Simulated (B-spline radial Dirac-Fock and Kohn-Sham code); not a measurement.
**Conversion-electron coefficients: Cf, 10.2 keV**

Z = 98 (californium), transition energy 10.2 keV. The computed values come from a B-spline atomic structure program: a Dirac-Hartree-Slater potential of the neutral atom with a Latter tail (no hole, which puts coefficients of high multipoles low close above an edge), finite nucleus with surface currents. The K shell is not open to conversion at this energy. Subshells that would emit electrons below 1 keV are left out.

| subshell | electron energy (keV) | E1 | E3 | E4 | M3 | M4 |
| --- | --- | --- | --- | --- | --- | --- |
| M1 | 3.44 | 0.655 | 149000 | 2.87e+06 | 1.03e+08 | 5.02e+09 |
| M2 | 3.85 | 1.29 | 5.80e+07 | 4.38e+09 | 1.23e+06 | 2.87e+07 |
| M3 | 5.08 | 2.93 | 5.36e+07 | 3.88e+09 | 1.29e+09 | 4.73e+11 |
| M4 | 5.72 | 2.90 | 1.60e+07 | 3.69e+10 | 1.12e+07 | 2.32e+09 |
| M5 | 5.95 | 3.74 | 2.98e+07 | 4.58e+10 | 4.04e+07 | 2.46e+11 |
| N1 | 8.39 | 0.226 | 111000 | 7.12e+06 | 3.81e+07 | 3.31e+09 |
| N2 | 8.58 | 0.373 | 1.98e+07 | 2.60e+09 | 716000 | 4.26e+07 |
| N3 | 8.91 | 0.769 | 1.70e+07 | 1.82e+09 | 3.85e+08 | 1.66e+11 |
| N4 | 9.21 | 0.626 | 5.15e+06 | 1.31e+10 | 3.99e+06 | 1.12e+09 |
| N5 | 9.27 | 0.812 | 9.73e+06 | 1.61e+10 | 1.34e+07 | 8.45e+10 |
| N6 | 9.66 | 0.148 | 20400 | 7.78e+07 | 49200 | 1.60e+08 |
| N7 | 9.68 | 0.180 | 11000 | 2.24e+08 | 1330 | 2.08e+08 |
| total |  | 15.4 | 2.24e+08 | 1.33e+11 | 2.02e+09 | 1.05e+12 |

Q: For a pure E3 transition, what fraction of decays emits a photon?

A: 1/(1 + α) = 4.45e-09 with the total α = 2.24e+08; the total includes the outer subshells that are not listed.
